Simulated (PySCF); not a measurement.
## Simulated absorption spectrum

Compound: In(OMe2)H3, C2H9InO.
SMILES: `[H][In]([H])([H])<-[O](C)C`

Method used: TDDFT CAM-B3LYP/def2-SVPD, vertical, gas phase, core orbitals frozen in the response, def2 core potentials past Kr in PySCF 2.14.0, density-fitted response routines. Isolated species at its PBE0-D3(BJ)/def2-SVP geometry, gas phase. Spin–orbit coupling is left out.

Computed states:

| state | E (eV) | f |
| --- | --- | --- |
| S1 | 5.92 | 0.0030 |
| S2 | 6.02 | 0.0036 |
| S3 | 7.01 | 0.190 |
| S4 | 7.12 | 0.194 |
| S5 | 7.59 | 0.010 |
| S6 | 7.59 | 0.0080 |
| S7 | 8.06 | 0.075 |
| S8 | 8.18 | 0.034 |
| S9 | 8.18 | 0.107 |
| S10 | 8.25 | 0.085 |

Each state is given a Gaussian of 0.3 eV full width at half maximum, with ε(max) = 2.175×10⁸ f / Δν̃ (Δν̃ the width in cm⁻¹). The width is an assumption, not a result. The curve ends short of the highest state used, and states not computed would add to its high-energy end.

Q: What does the envelope look like, and where are its maxima?

A: 
```json
{"E (eV)": "5.47", "ε (L mol⁻¹ cm⁻¹)": "1"}
{"E (eV)": "5.51", "ε (L mol⁻¹ cm⁻¹)": "2"}
{"E (eV)": "5.55", "ε (L mol⁻¹ cm⁻¹)": "5"}
{"E (eV)": "5.59", "ε (L mol⁻¹ cm⁻¹)": "11"}
{"E (eV)": "5.63", "ε (L mol⁻¹ cm⁻¹)": "24"}
{"E (eV)": "5.67", "ε (L mol⁻¹ cm⁻¹)": "48"}
{"E (eV)": "5.71", "ε (L mol⁻¹ cm⁻¹)": "88"}
{"E (eV)": "5.74", "ε (L mol⁻¹ cm⁻¹)": "131"}
{"E (eV)": "5.78", "ε (L mol⁻¹ cm⁻¹)": "205"}
{"E (eV)": "5.82", "ε (L mol⁻¹ cm⁻¹)": "294"}
{"E (eV)": "5.86", "ε (L mol⁻¹ cm⁻¹)": "388"}
{"E (eV)": "5.90", "ε (L mol⁻¹ cm⁻¹)": "471"}
{"E (eV)": "5.94", "ε (L mol⁻¹ cm⁻¹)": "527"}
{"E (eV)": "5.98", "ε (L mol⁻¹ cm⁻¹)": "543"}
{"E (eV)": "6.02", "ε (L mol⁻¹ cm⁻¹)": "516"}
{"E (eV)": "6.06", "ε (L mol⁻¹ cm⁻¹)": "450"}
{"E (eV)": "6.10", "ε (L mol⁻¹ cm⁻¹)": "361"}
{"E (eV)": "6.14", "ε (L mol⁻¹ cm⁻¹)": "266"}
{"E (eV)": "6.18", "ε (L mol⁻¹ cm⁻¹)": "180"}
{"E (eV)": "6.22", "ε (L mol⁻¹ cm⁻¹)": "111"}
{"E (eV)": "6.26", "ε (L mol⁻¹ cm⁻¹)": "63"}
{"E (eV)": "6.30", "ε (L mol⁻¹ cm⁻¹)": "32"}
{"E (eV)": "6.34", "ε (L mol⁻¹ cm⁻¹)": "15"}
{"E (eV)": "6.38", "ε (L mol⁻¹ cm⁻¹)": "7"}
{"E (eV)": "6.42", "ε (L mol⁻¹ cm⁻¹)": "3"}
{"E (eV)": "6.46", "ε (L mol⁻¹ cm⁻¹)": "2"}
{"E (eV)": "6.50", "ε (L mol⁻¹ cm⁻¹)": "6"}
{"E (eV)": "6.54", "ε (L mol⁻¹ cm⁻¹)": "20"}
{"E (eV)": "6.58", "ε (L mol⁻¹ cm⁻¹)": "60"}
{"E (eV)": "6.62", "ε (L mol⁻¹ cm⁻¹)": "167"}
{"E (eV)": "6.66", "ε (L mol⁻¹ cm⁻¹)": "422"}
{"E (eV)": "6.70", "ε (L mol⁻¹ cm⁻¹)": "970"}
{"E (eV)": "6.74", "ε (L mol⁻¹ cm⁻¹)": "2031"}
{"E (eV)": "6.78", "ε (L mol⁻¹ cm⁻¹)": "3878"}
{"E (eV)": "6.82", "ε (L mol⁻¹ cm⁻¹)": "6766"}
{"E (eV)": "6.86", "ε (L mol⁻¹ cm⁻¹)": "10801"}
{"E (eV)": "6.90", "ε (L mol⁻¹ cm⁻¹)": "15810"}
{"E (eV)": "6.94", "ε (L mol⁻¹ cm⁻¹)": "21256"}
{"E (eV)": "6.98", "ε (L mol⁻¹ cm⁻¹)": "26295"}
{"E (eV)": "7.02", "ε (L mol⁻¹ cm⁻¹)": "29970"}
{"E (eV)": "7.05", "ε (L mol⁻¹ cm⁻¹)": "31348"}
{"E (eV)": "7.09", "ε (L mol⁻¹ cm⁻¹)": "31017"}
{"E (eV)": "7.13", "ε (L mol⁻¹ cm⁻¹)": "28309"}
{"E (eV)": "7.17", "ε (L mol⁻¹ cm⁻¹)": "23818"}
{"E (eV)": "7.21", "ε (L mol⁻¹ cm⁻¹)": "18456"}
{"E (eV)": "7.25", "ε (L mol⁻¹ cm⁻¹)": "13165"}
{"E (eV)": "7.29", "ε (L mol⁻¹ cm⁻¹)": "8663"}
{"E (eV)": "7.33", "ε (L mol⁻¹ cm⁻¹)": "5314"}
{"E (eV)": "7.37", "ε (L mol⁻¹ cm⁻¹)": "3149"}
{"E (eV)": "7.41", "ε (L mol⁻¹ cm⁻¹)": "1975"}
{"E (eV)": "7.45", "ε (L mol⁻¹ cm⁻¹)": "1501"}
{"E (eV)": "7.49", "ε (L mol⁻¹ cm⁻¹)": "1439"}
{"E (eV)": "7.53", "ε (L mol⁻¹ cm⁻¹)": "1546"}
{"E (eV)": "7.57", "ε (L mol⁻¹ cm⁻¹)": "1649"}
{"E (eV)": "7.61", "ε (L mol⁻¹ cm⁻¹)": "1650"}
{"E (eV)": "7.65", "ε (L mol⁻¹ cm⁻¹)": "1528"}
```

Maxima: 207 nm (5.98 eV), ε about 540, made up of S1 (45%) and S2 (55%); 175 nm (7.06 eV), ε about 32000, made up of S3 (49%) and S4 (51%); 163 nm (7.59 eV), ε about 1700, made up of S5 (56%) and S6 (43%) (ε in L mol⁻¹ cm⁻¹; maxima over ε = 5, shares over 10%).

Q: Coming from long wavelengths, where does ε first pass 100 L mol⁻¹ cm⁻¹?

A: At about 217 nm (5.72 eV), 0.20 eV below S1.

Q: What would ε be at 7.06 eV, the highest of these maxima, with half the width (0.15 eV)?

A: About 47900 L mol⁻¹ cm⁻¹ against 31500, a factor of about 1.5; a lone state at its own centre would give exactly 2.

Q: On this curve, what absorbance would a 10⁻³ mol/L sample give at 193 nm over a 1 cm path?

A: 193 nm is 6.424 eV, where ε is about 2.7 L mol⁻¹ cm⁻¹, so A = ε c l ≈ 0.0027 (Beer–Lambert, with the gas-phase spectrum and the assumed width).

All these states lie below the vertical ionisation energy of 9.71 eV (ΔSCF).

Time: 40 s of wall time. Hardware: x86-64 server, one thread, shared host.
